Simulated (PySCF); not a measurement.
## From computed data to an observable: oscillator strength and radiative lifetime

B(H)2(Me)(OH2) (CH7BO), SMILES CB.O (of its parts, which are bonded in the computed structure), neutral, multiplicity 1.

Coordinates come from a PBE0-D3(BJ)/def2-TZVP optimisation.

TDDFT-PBE0/def2-SVPD (PySCF 2.14.0) puts the first singlet state with f over 0.02 at 7.95 eV (vertical), with the transition dipole (0.003, -0.235, 0.273) in atomic units.

Q: Find the oscillator strength, the wavelength and the radiative lifetime that this transition would have in vacuum if emission retraced absorption.

A: 
|μ|² = 0.1298 au, so |μ| = 0.92 D. ΔE = 7.95/27.211 = 0.2922 hartree. f = (2/3) ΔE |μ|² = 0.025 (the program prints 0.025).
λ = 1239.84/7.95 = 156 nm; ν = 64121 cm⁻¹.
Einstein's coefficient A = 0.6670 ν² f s⁻¹ (ν in cm⁻¹) = 6.9e7 s⁻¹, so τ = 1/A = 14 ns. This state is S4; the lower singlets have f = 0.002, 0.003, 0.001. The figure is the radiative limit of this one transition; relaxation, internal conversion, crossing to triplets and a medium change what is measured.
